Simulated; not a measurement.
Ligand exchange: C2H7GaO + Mo(OH)2O2 → CH5GaO2 + Mo(CH3)(OH)O2

Species: C2H7GaO `C[O][GaH][CH3]`, singlet; Mo(OH)2O2 (molybdic acid), singlet; CH5GaO2 `C[O][GaH][OH]`, singlet; Mo(CH3)(OH)O2, singlet. The partners trade CH3 for OH: Ga–CH3 and Mo–OH bonds give way to Ga–OH and Mo–CH3.

Shapes, held fixed at every level: PBE0-D4/def2-TZVP. Flexible molecules stand in one conformer, not always the lowest. Programs: an electronic-structure code. The zero-point and thermal change to 298 K, harmonic and unscaled (PBE0-D4/def2-TZVP), is +0.5 kJ/mol.

(1) Estimate ΔH(298 K) of this reaction.

Answers

(1) The highest level, CCSD(T)/def2-TZVPP, gives ΔH(298 K) = +22.4 kJ/mol; the levels span +18.7 to +40.8. The column of differences is taken from that level and isn't an error. No measured value is set beside it here. For atoms past krypton def2 sets carry core potentials with scalar relativity. Relativity is left out for Ga unless named. Correlated rows may include outer-core shells of Ga, Mo, which these sets cover unevenly.

```csv
level,kind,ΔH(298 K) (kJ/mol),less CCSD(T)/def2-TZVPP
HF/def2-SVP,Hartree–Fock,+21.4,-1.0
HF/def2-TZVPP,Hartree–Fock,+19.9,-2.5
SPW92/def2-TZVPP,LDA,+40.8,+18.4
B3LYP-D4/def2-TZVPP,global hybrid,+33.3,+10.9
PBE0-D4/def2-TZVPP,global hybrid,+34.2,+11.8
CCSD(T)/def2-SVP,coupled cluster or CI,+22.4,0.0
CCSD/def2-SVP,coupled cluster or CI,+18.7,-3.7
CCSD(T)/def2-TZVPP,coupled cluster or CI,+22.4,0.0
```

Timing: 24 timed runs behind this (inputs of 7 to 11 atoms) needed 1 s to 6.3 min of wall time each (median 5.9 s), on 2 to 4 threads of various AMD EPYC, Arm Neoverse and Intel Xeon processors (where recorded), plus one NVIDIA H100 GPU for 2 of the runs. Some hosts and some GPUs were shared with other jobs. The program was a development build.
